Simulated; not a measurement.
Isolated molecules relaxed with PBE0-D4/def2-TZVP; ΔE leaves out vibrations. CCSD(T)/CBS is the MP2 limit (def2-TZVPP, def2-QZVPP) plus CCSD(T) − MP2 in def2-TZVPP, frozen cores. This one scheme is used for every species. Functionals use def2-TZVPP. B3LYP here is the variant with VWN-RPA as its local correlation; programs differ in this. Each species was taken in one conformer, which may not be the lowest.

`N[SiH2]OC[SiH3]` + HCl → `[SiH3]CO[SiH2]Cl` + NH₃  (ligand exchange at the Si–N bond)

Question: Is it downhill or uphill in electronic energy at CCSD(T)/CBS, and by how much? (Estimate.)

Answer: the program gave: Downhill: ΔE = -47.5 kJ/mol.

Question: What do these levels give: B3LYP-D4, PBE, r2SCAN, HF/def2-TZVPP, MP2/def2-TZVPP, SCS-MP2/def2-TZVPP? (An estimate is asked.)

Answer: the program gave: B3LYP-D4 -46.8, PBE -48.7, r2SCAN -48.7, HF/def2-TZVPP -46.7, MP2/def2-TZVPP -47.0, SCS-MP2/def2-TZVPP -45.7 kJ/mol.

Largest T1 diagnostic among the species: 0.011.

Wall times of runs on species here: CCSD(T)/def2-TZVPP single point (4 runs), 0.25 s to 8.6 min each. They ran on 2 to 4 threads of various AMD EPYC and Arm Neoverse processors (where recorded). Some shared hosts; development build.
